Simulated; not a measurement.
The numbers below are computed, except where a source is named.
All-electron atom: Sg II in [Rn] 5f14 6d3 7s2 (the NIST ground configuration). Level of theory: scalar-relativistic Kohn-Sham, Slater X-alpha with alpha = 0.946, spin-polarised, spherical densities, finite nucleus; open shells are filled with parallel spins first (spin-orbit coupling, left out, can overturn this in heavy ions); Fermi nuclear charge, rms radius 5.97 fm (estimated from 0.836 A^(1/3) + 0.57 fm) (a radial shooting solver on a logarithmic mesh with Libxc functionals).

Normalised radial functions P(r) = r R(r), r in bohr:

r         7s down
0.001648   0.0513
0.002642   0.0589
0.004202   0.0596
0.006736   0.0453
0.01071    0.0082
0.01718   -0.0493
0.02732   -0.0869
0.04379   -0.0329
0.06965    0.0972
0.1117     0.0654
0.1776    -0.1527
0.2847     0.0234
0.4528     0.2040
0.726     -0.2737
1.155     -0.1293
1.851      0.5722
2.944      0.6356
4.72       0.2285
7.506      0.0232

7s down: eigenvalue -14.238 eV, 6 radial nodes at r = 0.0115, 0.0495, 0.128, 0.277, 0.568, 1.26 bohr, <r> = 2.75 bohr, 90 % of the charge inside 3.99 bohr.

Timing: the run behind this took 0.77 s of wall time on one thread (processor not recorded).
